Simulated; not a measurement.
`O=CO[SiH2]CO` + `CBCl` → `OC[SiH2]Cl` + `CBOC=O`  (redistribution)

Calculated with an electronic-structure code (gas phase, PBE0-D4/def2-TZVP geometries, no zero-point term in ΔE). CCSD(T)/CBS adds triple-zeta CCSD(T) − MP2 to the extrapolated MP2 energy (def2 sets, frozen cores). DFT in def2-TZVPP. B3LYP here is the variant with VWN-RPA as its local correlation; programs differ in this. One conformer a species, not always the lowest.

`O=CO[SiH2]CO`:

```xyz
12

O     1.831   -1.189    0.743
C     0.965   -1.361    1.554
O    -0.139   -0.631    1.647
Si   -0.348    0.704    0.610
C    -0.350    0.170   -1.192
O    -0.924    1.251   -1.913
H     0.987   -2.153    2.317
H    -1.676    1.219    1.007
H     0.714    1.696    0.895
H    -0.930   -0.757   -1.309
H     0.678   -0.043   -1.505
H    -0.808    1.094   -2.853
```

`CBCl`:

Z-matrix (Å, degrees):
```
C
B 1 1.548
H 1 1.097 2 109.5
H 1 1.090 2 114.9 3 123.3
H 1 1.097 2 108.9 3 -114.1
Cl 2 1.750 1 121.7 3 -125.1
H 2 1.194 1 122.7 3 55.2
```

`OC[SiH2]Cl`:

```xyz
9

O    -0.074   -1.744    0.093
C    -0.529   -0.548   -0.513
Si    0.090    0.983    0.389
Cl    2.145    0.787    0.503
H     0.886   -1.704    0.156
H    -1.623   -0.568   -0.472
H    -0.257   -0.497   -1.577
H    -0.216    2.231   -0.354
H    -0.421    1.059    1.777
```

`CBOC=O`:

Cartesian coordinates in Å:
```
C -0.218 -1.300 1.074
B 0.208 -0.378 -0.098
O -0.097 0.967 -0.018
C 0.052 1.817 -1.061
O 0.001 1.515 -2.209
H -0.874 -2.090 0.689
H -0.732 -0.783 1.886
H 0.653 -1.828 1.478
H 0.816 -0.763 -1.052
H 0.191 2.843 -0.689
```

| species | B3LYP energy (Eh) |
| --- | --- |
| `O=CO[SiH2]CO` | -595.18853 |
| `CBCl` | -525.66304 |
| `OC[SiH2]Cl` | -866.18156 |
| `CBOC=O` | -254.68035 |

(1) Work out ΔE.

Largest T1 diagnostic among the species: 0.015.

Results:

(1) ΔE = (-866.18156) + (-254.68035) − (-595.18853) − (-525.66304) = -0.01034 Eh = -27.1 kJ/mol. CCSD(T)/CBS gives -24.4 kJ/mol.

Wall-clock times of runs on species here (7 to 12 atoms): PBE0-D4/def2-TZVPP single point (4 runs), 1.9 to 4 s each on 2 to 4 threads; PBE0-D4/def2-TZVP relaxation (4 runs), 9 to 38 s each on 2 to 4 threads; CCSD(T)/def2-TZVPP single point (4 runs), 13 s to 5.6 min each on 2 to 4 threads; PBE0-D4/def2-TZVP vibrational analysis (3 runs), 52 s to 2.5 min each on 2 threads. They ran on various Arm Neoverse and Intel Xeon processors (where recorded). Some hosts were shared with other jobs. The program was a development build.
